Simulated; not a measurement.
Rf+, configuration [Rn] 5f14 6d1 7s2. Calculated with a radial shooting solver on a logarithmic mesh with Libxc functionals: scalar-relativistic Kohn-Sham, PBEsol, spin-polarised, spherical densities, finite nucleus; open shells are filled with parallel spins first (spin-orbit coupling, left out, can overturn this in heavy ions); Fermi nuclear charge, rms radius 5.95 fm (estimated from 0.836 A^(1/3) + 0.57 fm); hard spherical wall at 20 bohr.

Normalised radial functions P(r) = r R(r), r in bohr:

```
   r/bohr * 5f up, o 7p up (the largest magnitude, 1.08, reaches the edge; | marks zero, & curves that meet)
0.0004826                             &
  0.00067                             &
0.0009226                             &
 0.001281                             &
 0.001778                             &
 0.002449                             &
 0.003399                             &
 0.004681                             &
 0.006498                             &
  0.00902                             *o
  0.01242                             *o
  0.01724                             *o
  0.02394                             *o
  0.03297                             *o
  0.04576                             o*
  0.06353                            o|  *
  0.08749                           o |     *
   0.1214                            o|          *
   0.1673                             |o             *
   0.2322                             |  o          *
   0.3223                             o  *
   0.4439                *        o   |
   0.6161   *                       o |
   0.8553  *                          |   o
    1.178         *                   |     o
    1.635                  *          | o
     2.27                      o  *   |
    3.126                o           *|
    4.339                o            *
    5.976                     o       *
    8.296                          o  *
    11.52                             &
```

5f up: eigenvalue -25.967 eV, 1 radial node at r = 0.344 bohr, <r> = 0.941 bohr, 90 % of the charge inside 1.48 bohr. 7p up (empty): eigenvalue -6.468 eV, 5 radial nodes at r = 0.0503, 0.142, 0.321, 0.694, 1.76 bohr, <r> = 4.21 bohr, 90 % of the charge inside 6.14 bohr.

The calculation behind this took 0.3 s of wall time on one thread (processor not recorded).
